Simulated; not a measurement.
## Nudged elastic band run: FH8N3OTi

The input (input.yaml):

```yaml
crystal:
  periodic: [false, false, false]
  atoms:
    - { symbol: Ti, position_ang: [-0.074406, 0.062566, 0.045232] }
    - { symbol: F, position_ang: [0.096818, 0.137336, 1.845003] }
    - { symbol: "N", position_ang: [1.711621, -0.002375, -0.552676] }
    - { symbol: H, position_ang: [2.059388, -0.509453, -1.3723] }
    - { symbol: H, position_ang: [2.493946, 0.457257, -0.071315] }
    - { symbol: "N", position_ang: [-0.766798, 1.549609, -0.87477] }
    - { symbol: H, position_ang: [-1.68559, 1.903119, -0.58445] }
    - { symbol: H, position_ang: [-0.295238, 2.192811, -1.515553] }
    - { symbol: "N", position_ang: [-0.86389, -1.566578, -0.647175] }
    - { symbol: H, position_ang: [-0.492241, -2.495037, -0.41138] }
    - { symbol: H, position_ang: [-1.395408, -1.628525, -1.522531] }
    - { symbol: O, position_ang: [-2.446544, 0.085649, 0.931427] }
    - { symbol: H, position_ang: [-2.280363, -0.805436, 0.522379] }
    - { symbol: H, position_ang: [-2.071197, -0.010643, 1.82991] }
basis:
  gaussian: { orbitals: def2-SVP }
hamiltonian:
  xc: pbe
neb:
  order_check: false
  images: 5
  f_tol: 0.03
  max_iterations: 60
  final_atoms:
    - { symbol: Ti, position_ang: [-0.48428538, -0.12110797, -0.22286545] }
    - { symbol: F, position_ang: [0.04098141, 1.19297548, 1.93095521] }
    - { symbol: "N", position_ang: [1.39229386, -0.20928022, -0.11518699] }
    - { symbol: H, position_ang: [2.05715491, -0.77691484, -0.64649968] }
    - { symbol: H, position_ang: [1.83207425, 0.23160715, 0.70142705] }
    - { symbol: "N", position_ang: [-1.01479564, 1.43289181, -1.15123903] }
    - { symbol: H, position_ang: [-1.9797111, 1.78549652, -1.1628235] }
    - { symbol: H, position_ang: [-0.38452044, 2.16048064, -1.50461271] }
    - { symbol: "N", position_ang: [-0.93432564, -1.48930989, -1.44083338] }
    - { symbol: H, position_ang: [-0.80793951, -2.49009987, -1.24818474] }
    - { symbol: H, position_ang: [-1.26058979, -1.35563627, -2.40244037] }
    - { symbol: O, position_ang: [-1.45769975, -0.54359894, 1.36554226] }
    - { symbol: H, position_ang: [-2.31940914, -0.97299122, 1.48387324] }
    - { symbol: H, position_ang: [-0.68913006, 0.5257876, 2.03468909] }
  initial_path:
    images:
      - { positions_ang: [[-0.074406, 0.062566, 0.045232], [0.096818, 0.137336, 1.845003], [1.711621, -0.002375, -0.552676], [2.059388, -0.509453, -1.3723], [2.493946, 0.457257, -0.071315], [-0.766798, 1.549609, -0.87477], [-1.68559, 1.903119, -0.58445], [-0.295238, 2.192811, -1.515553], [-0.86389, -1.566578, -0.647175], [-0.492241, -2.495037, -0.41138], [-1.395408, -1.628525, -1.522531], [-2.446544, 0.085649, 0.931427], [-2.280363, -0.805436, 0.522379], [-2.071197, -0.010643, 1.82991]] }
      - { positions_ang: [[-0.05019473, 0.04215152, 0.03150965], [0.05672192, 0.09514417, 1.95798084], [1.7902666, -0.00124611, -0.58930761], [2.18917473, -0.64532841, -1.19297259], [2.47904051, 0.61115225, -0.32546389], [-0.83367326, 1.59240839, -0.81612892], [-1.78525513, 1.80880851, -0.72011257], [-0.34598161, 2.32824231, -1.26642311], [-0.89691564, -1.60570473, -0.65953216], [-0.82941277, -2.4293764, -0.27773025], [-1.2359355, -1.73153821, -1.58580449], [-2.33614041, 0.05758915, 0.84864051], [-2.40490324, -0.74743871, 0.38459016], [-1.80669348, -0.00456372, 1.83255544]] }
      - { positions_ang: [[-0.02598345, 0.02173704, 0.01778729], [0.01662584, 0.05295233, 2.07095868], [1.86891221, -0.00011721, -0.62593922], [2.31896146, -0.78120382, -1.01364518], [2.46413502, 0.7650475, -0.57961279], [-0.90054851, 1.63520778, -0.75748783], [-1.88492026, 1.71449801, -0.85577515], [-0.39672523, 2.46367361, -1.01729322], [-0.92994128, -1.64483145, -0.67188932], [-1.16658454, -2.3637158, -0.14408051], [-1.07646299, -1.83455142, -1.64907798], [-2.22573683, 0.02952929, 0.76585401], [-2.52944347, -0.68944141, 0.24680132], [-1.54218996, 0.00151555, 1.83520088]] }
      - { positions_ang: [[-0.00177218, 0.00132256, 0.00406494], [-0.02347025, 0.0107605, 2.18393652], [1.94755781, 0.00101168, -0.66257083], [2.4487482, -0.91707923, -0.83431776], [2.44922954, 0.91894275, -0.83376168], [-0.96742377, 1.67800717, -0.69884675], [-1.98458539, 1.62018752, -0.99143772], [-0.44746884, 2.59910492, -0.76816333], [-0.96296691, -1.68395818, -0.68424647], [-1.50375631, -2.29805521, -0.01043076], [-0.91699049, -1.93756463, -1.71235148], [-2.11533324, 0.00146944, 0.68306752], [-2.65398371, -0.63144412, 0.10901248], [-1.27768645, 0.00759483, 1.83784633]] }
      - { positions_ang: [[-0.16260991, -0.03948761, -0.07157852], [-0.00198636, 0.40483216, 2.09960942], [1.76246983, -0.06908562, -0.48010955], [2.3182171, -0.87035776, -0.77171173], [2.24351111, 0.68983089, -0.3220321], [-0.98321439, 1.59630205, -0.84964418], [-1.98296062, 1.67529052, -1.04856631], [-0.42648604, 2.45289683, -1.01364646], [-0.95341982, -1.61907542, -0.93644211], [-1.27181738, -2.36207009, -0.42301542], [-1.03152359, -1.74358851, -1.94238111], [-1.89612208, -0.18022002, 0.9105591], [-2.54245885, -0.74529315, 0.5672994], [-1.08150098, 0.18032575, 1.90346058]] }
      - { positions_ang: [[-0.32344765, -0.08029779, -0.14722198], [0.01949752, 0.79890382, 2.01528232], [1.57738184, -0.13918292, -0.29764827], [2.18768601, -0.8236363, -0.70910571], [2.03779268, 0.46071902, 0.18969747], [-0.99900501, 1.51459693, -1.0004416], [-1.98133586, 1.73039352, -1.1056949], [-0.40550324, 2.30668873, -1.25912958], [-0.94387273, -1.55419266, -1.18863774], [-1.03987844, -2.42608498, -0.83560008], [-1.14605669, -1.54961239, -2.17241074], [-1.67691092, -0.36190948, 1.13805068], [-2.430934, -0.85914218, 1.02558632], [-0.88531552, 0.35305668, 1.96907483]] }
      - { positions_ang: [[-0.48428538, -0.12110797, -0.22286545], [0.04098141, 1.19297548, 1.93095521], [1.39229386, -0.20928022, -0.11518699], [2.05715491, -0.77691484, -0.64649968], [1.83207425, 0.23160715, 0.70142705], [-1.01479564, 1.43289181, -1.15123903], [-1.9797111, 1.78549652, -1.1628235], [-0.38452044, 2.16048064, -1.50461271], [-0.93432564, -1.48930989, -1.44083338], [-0.80793951, -2.49009987, -1.24818474], [-1.26058979, -1.35563627, -2.40244037], [-1.45769975, -0.54359894, 1.36554226], [-2.31940914, -0.97299122, 1.48387324], [-0.68913006, 0.5257876, 2.03468909]] }
```

Run as:

```bash
$ dft run input.yaml --threads 4 --pin off --max-ram 5120MiB --backend cpu --events-out ev --progress --plain --runs-dir out
```

Output, in part (warnings, iteration lines, the closing report on the highest movable image, with atoms numbered from 0):

```
NEB end point (image 0): max|allowed force component| = 1.966e-2 eV/Å (the criterion of neb.relax_end_points is 1.000e-2)
NEB end point (image 6): max|allowed force component| = 2.533e-2 eV/Å (the criterion of neb.relax_end_points is 1.000e-2)
NEB iter   1: max|band force component| = 6.740e0 eV/Å  barrier→ = 3.8401 eV  barrier← = 3.2204 eV  Δτ_max = 0.2000 Å  (380 SCF iters)
NEB iter   2: max|band force component| = 1.982e0 eV/Å  barrier→ = 1.9787 eV  barrier← = 1.3589 eV  Δτ_max = 0.2000 Å  (197 SCF iters)
NEB iter   3: max|band force component| = 1.352e0 eV/Å  barrier→ = 1.4681 eV  barrier← = 0.8483 eV  Δτ_max = 0.2000 Å  (188 SCF iters)
NEB iter   4: max|band force component| = 8.618e-1 eV/Å  barrier→ = 1.2602 eV  barrier← = 0.6404 eV  Δτ_max = 0.2000 Å  (174 SCF iters)
NEB iter   5: max|band force component| = 6.386e-1 eV/Å  barrier→ = 1.1745 eV  barrier← = 0.5547 eV  Δτ_max = 0.2000 Å  (172 SCF iters)
NEB iter   6: max|band force component| = 7.717e-1 eV/Å  barrier→ = 1.0637 eV  barrier← = 0.4440 eV  Δτ_max = 0.0998 Å  (182 SCF iters)
NEB iter   7: max|band force component| = 6.815e-1 eV/Å  barrier→ = 0.9908 eV  barrier← = 0.3710 eV  Δτ_max = 0.0998 Å  (163 SCF iters)
NEB iter   8: max|band force component| = 5.437e-1 eV/Å  barrier→ = 0.9076 eV  barrier← = 0.2878 eV  Δτ_max = 0.1006 Å  (171 SCF iters)
NEB iter   9: max|band force component| = 5.189e-1 eV/Å  barrier→ = 0.8303 eV  barrier← = 0.2105 eV  Δτ_max = 0.2000 Å  (165 SCF iters)
NEB iter  10: max|band force component| = 2.955e-1 eV/Å  barrier→ = 0.7009 eV  barrier← = 0.0811 eV  CI = image 3  Δτ_max = 0.2000 Å  (177 SCF iters)
NEB iter  11: max|band force component| = 9.217e-1 eV/Å  barrier→ = 0.6922 eV  barrier← = 0.0724 eV  CI = image 3  Δτ_max = 0.1006 Å  (180 SCF iters)
NEB iter  12: max|band force component| = 6.742e-1 eV/Å  barrier→ = 0.7165 eV  barrier← = 0.0968 eV  CI = image 3  Δτ_max = 0.0999 Å  (166 SCF iters)
NEB iter  13: max|band force component| = 8.058e-1 eV/Å  barrier→ = 0.6848 eV  barrier← = 0.0651 eV  CI = image 3  Δτ_max = 0.1005 Å  (171 SCF iters)
NEB iter  14: max|band force component| = 6.004e-1 eV/Å  barrier→ = 0.6308 eV  barrier← = 0.0110 eV  CI = image 3  Δτ_max = 0.0999 Å  (171 SCF iters)
NEB iter  15: max|band force component| = 4.138e-1 eV/Å  barrier→ = 0.5724 eV  barrier← = -0.0473 eV  CI = image 3  Δτ_max = 0.1699 Å  (167 SCF iters)
NEB iter  16: max|band force component| = 8.057e-1 eV/Å  barrier→ = 0.4327 eV  barrier← = -0.1870 eV  CI = image 3  Δτ_max = 0.0898 Å  (179 SCF iters)
NEB iter  17: max|band force component| = 5.105e-1 eV/Å  barrier→ = 0.4180 eV  barrier← = -0.2017 eV  CI = image 3  Δτ_max = 0.1786 Å  (167 SCF iters)
NEB iter  18: max|band force component| = 1.464e0 eV/Å  barrier→ = 0.3789 eV  barrier← = -0.2409 eV  CI = image 5  Δτ_max = 0.1859 Å  (165 SCF iters)
NEB iter  19: max|band force component| = 1.923e0 eV/Å  barrier→ = 0.4659 eV  barrier← = -0.1539 eV  CI = image 5  Δτ_max = 0.2000 Å  (184 SCF iters)
NEB iter  20: max|band force component| = 2.589e0 eV/Å  barrier→ = 0.5341 eV  barrier← = -0.0856 eV  CI = image 5  Δτ_max = 0.1987 Å  (195 SCF iters)
NEB iter  21: max|band force component| = 1.366e0 eV/Å  barrier→ = 0.6625 eV  barrier← = 0.0428 eV  CI = image 4  Δτ_max = 0.2000 Å  (176 SCF iters)
NEB iter  22: max|band force component| = 1.486e0 eV/Å  barrier→ = 0.5345 eV  barrier← = -0.0852 eV  CI = image 5  Δτ_max = 0.2000 Å  (184 SCF iters)
NEB iter  23: max|band force component| = 1.423e0 eV/Å  barrier→ = 0.6176 eV  barrier← = -0.0021 eV  CI = image 5  Δτ_max = 0.2000 Å  (198 SCF iters)
NEB iter  24: max|band force component| = 1.342e0 eV/Å  barrier→ = 0.7138 eV  barrier← = 0.0941 eV  CI = image 5  Δτ_max = 0.1973 Å  (177 SCF iters)
NEB iter  25: max|band force component| = 5.016e-1 eV/Å  barrier→ = 0.6921 eV  barrier← = 0.0723 eV  CI = image 5  Δτ_max = 0.1939 Å  (180 SCF iters)
NEB iter  26: max|band force component| = 5.083e-1 eV/Å  barrier→ = 0.6759 eV  barrier← = 0.0561 eV  CI = image 5  Δτ_max = 0.0756 Å  (170 SCF iters)
NEB iter  27: max|band force component| = 1.544e-1 eV/Å  barrier→ = 0.6671 eV  barrier← = 0.0473 eV  CI = image 5  Δτ_max = 0.0663 Å  (169 SCF iters)
NEB iter  28: max|band force component| = 1.348e-1 eV/Å  barrier→ = 0.6605 eV  barrier← = 0.0408 eV  CI = image 5  Δτ_max = 0.0759 Å  (164 SCF iters)
NEB iter  29: max|band force component| = 8.996e-2 eV/Å  barrier→ = 0.6547 eV  barrier← = 0.0350 eV  CI = image 5  Δτ_max = 0.0533 Å  (170 SCF iters)
NEB iter  30: max|band force component| = 6.145e-2 eV/Å  barrier→ = 0.6487 eV  barrier← = 0.0289 eV  CI = image 5  Δτ_max = 0.0528 Å  (169 SCF iters)
NEB iter  31: max|band force component| = 6.879e-2 eV/Å  barrier→ = 0.6437 eV  barrier← = 0.0240 eV  CI = image 5  Δτ_max = 0.0386 Å  (166 SCF iters)
NEB iter  32: max|band force component| = 3.264e-2 eV/Å  barrier→ = 0.6412 eV  barrier← = 0.0215 eV  CI = image 5  Δτ_max = 0.0259 Å  (167 SCF iters)
NEB iter  33: max|band force component| = 2.416e-2 eV/Å  barrier→ = 0.6407 eV  barrier← = 0.0210 eV  CI = image 5  Δτ_max = 0.0000 Å  (304 SCF iters)
Total energy: -32457.88881340 eV, -1192.8054131451 hartree
Atom 0 at    -0.477126     0.018185    -0.153523 Å, force    -0.006788    -0.011207    -0.002941 eV/Å
Atom 1 at    -0.017318     0.990399     1.846468 Å, force    -0.022166     0.000740     0.011199 eV/Å
Atom 2 at     1.393659    -0.225073    -0.101872 Å, force    -0.005314    -0.008251    -0.013842 eV/Å
Atom 3 at     1.964890    -0.790895    -0.734823 Å, force     0.004532     0.005174     0.001002 eV/Å
Atom 4 at     1.947456     0.158331     0.671778 Å, force    -0.004428    -0.003811     0.007099 eV/Å
Atom 5 at    -0.937179     1.512038    -1.197488 Å, force     0.001653     0.006408     0.009273 eV/Å
Atom 6 at    -1.884581     1.909915    -1.183220 Å, force    -0.002672     0.000143    -0.001397 eV/Å
Atom 7 at    -0.304483     2.139161    -1.704154 Å, force     0.000646     0.000059    -0.001299 eV/Å
Atom 8 at    -0.894292    -1.423678    -1.306408 Å, force     0.008059     0.002390     0.005796 eV/Å
Atom 9 at    -0.672785    -2.409941    -1.124695 Å, force    -0.005242    -0.002192     0.001423 eV/Å
Atom 10 at    -1.338042    -1.335865    -2.225681 Å, force     0.002938     0.001404    -0.001160 eV/Å
Atom 11 at    -1.764580    -0.335819     1.319172 Å, force    -0.009256    -0.008087    -0.010786 eV/Å
Atom 12 at    -2.137145    -1.203991     1.542223 Å, force     0.007412     0.008344     0.005956 eV/Å
Atom 13 at    -0.888376     0.367530     1.974024 Å, force     0.030625     0.008888    -0.010322 eV/Å
Dipole moment:    -0.127804    -0.384553    -0.302887 e Å
```

It converged. A vibrational analysis at the climbing image gives one clearly imaginary mode, 158i cm⁻¹: a first-order saddle point. The orbitals stay closed-shell, which can raise the energy where a bond breaks towards radicals; this wasn't checked here.

Final band (atoms are numbered from 1 in the order of the input):

```
image  path coordinate (Å)  energy (eV)  Ti1–F2 (Å)  O12–H14 (Å)  F2–H14 (Å)
    0                 0.00         0.00        1.81         0.98        2.17
    1                 0.65         0.05        1.83         0.98        1.93
    2                 1.31         0.18        1.86         0.99        1.78
    3                 1.96         0.32        1.90         1.00        1.67
    4                 2.61         0.44        1.97         1.03        1.50
    5                 3.27         0.64        2.27         1.30        1.08
    6                 4.04         0.62        2.58         1.48        0.99
```

The run took 6 min on 4 threads of Arm Neoverse V1, with other jobs on the host, peak memory 0.22 GiB.
